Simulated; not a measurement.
Harmonic frequencies (cm⁻¹) at PBE0-D4/def2-TZVP from the program: 85, 173, 304, 374, 419, 438, 536, 564, 636, 705, 779, 814, 853, 1328, 1939, 2197, 2988, 3148.

Question: Which molecule is it?
A. `[GeH3][CH]=[Se]`
B. `[Cl][Al]1[CH2][SiH2]1`
C. `C=C1CC1=O`
D. `Cl[SiH]1[CH2][AlH]1`

Answer: D.

Wall-clock times of runs on species here: PBE0-D4/def2-TZVP vibrational analysis (4 runs), 2.3 to 2.5 min each. They ran on 2 threads of Arm Neoverse V1. Shared hosts; development build.
